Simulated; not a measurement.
The numbers below are computed, except where a source is named.
Q: All-electron atom: Lr V in [Rn] 5f13 (the NIST ground configuration). Code: a radial shooting solver on a logarithmic mesh with Libxc functionals. Model: scalar-relativistic Kohn-Sham, LDA (Slater exchange, Perdew-Wang correlation), spin-polarised, spherical densities, finite nucleus; open shells are filled with parallel spins first (spin-orbit coupling, left out, can overturn this in heavy ions); Fermi nuclear charge, rms radius 5.95 fm (estimated from 0.836 A^(1/3) + 0.57 fm). Some entries of the table are withheld. Estimate them.

| orbital | occ. | eigenvalue (Ry) | r(max) (bohr) |
|---|---|---|---|
| 1s down | 1 | -11295.47 | 0.006499 |
| 1s up | 1 | -11295.47 | 0.006499 |
| 2s up | 1 | -2212.920 | 0.04018 |
| 2s down | 1 | -2212.919 | 0.04018 |
| 2p up | 3 | -1754.436 | 0.03567 |
| 2p down | 3 | -1754.435 | 0.03567 |
| 3s up | 1 | -580.5592 | 0.1148 |
| 3s down | 1 | -580.5467 | 0.1148 |
| 3p up | 3 | -456.4318 | 0.1206 |
| 3p down | 3 | -456.4185 | 0.1206 |
| 3d up | 5 | -366.9890 | 0.09920 |
| 3d down | 5 | -366.9781 | 0.09920 |
| 4s up | 1 | -159.5625 | 0.2544 |
| 4s down | 1 | -159.5533 | 0.2544 |
| 4p up | 3 | -119.2137 | 0.2778 |
| 4p down | 3 | -119.2051 | 0.2778 |
| 4d up | 5 | -85.14904 | 0.2802 |
| 4d down | 5 | -85.13962 | 0.2802 |
| 4f up | 7 | -51.34924 | 0.2383 |
| 4f down | 7 | -51.33627 | 0.2383 |
| 5s up | 1 | -39.91377 | 0.5139 |
| 5s down | 1 | -39.87762 | 0.5138 |
| 5p up | 3 | -26.79388 | 0.5785 |
| 5p down | 3 | -26.75030 | 0.5784 |
| 5d up | 5 | -14.92323 | 0.6425 |
| 5d down | 5 | -14.87562 | 0.6423 |
| 6s up | 1 | (1) | 1.064 |
| 6s down | 1 | (2) | 1.065 |
| 6p up | 3 | -5.22657 | 1.293 |
| 6p down | 3 | -5.20108 | 1.294 |
| 5f up | 7 | (3) | 0.7583 |
| 5f down | 6 | (4) | 0.7583 |

A: 
(1) 6s up eigenvalue (Ry): -8.36965
(2) 6s down eigenvalue (Ry): -8.33261
(3) 5f up eigenvalue (Ry): -4.09548
(4) 5f down eigenvalue (Ry): -4.05099

Time and hardware: the run behind this took 0.35 s of wall time on one thread (processor not recorded).
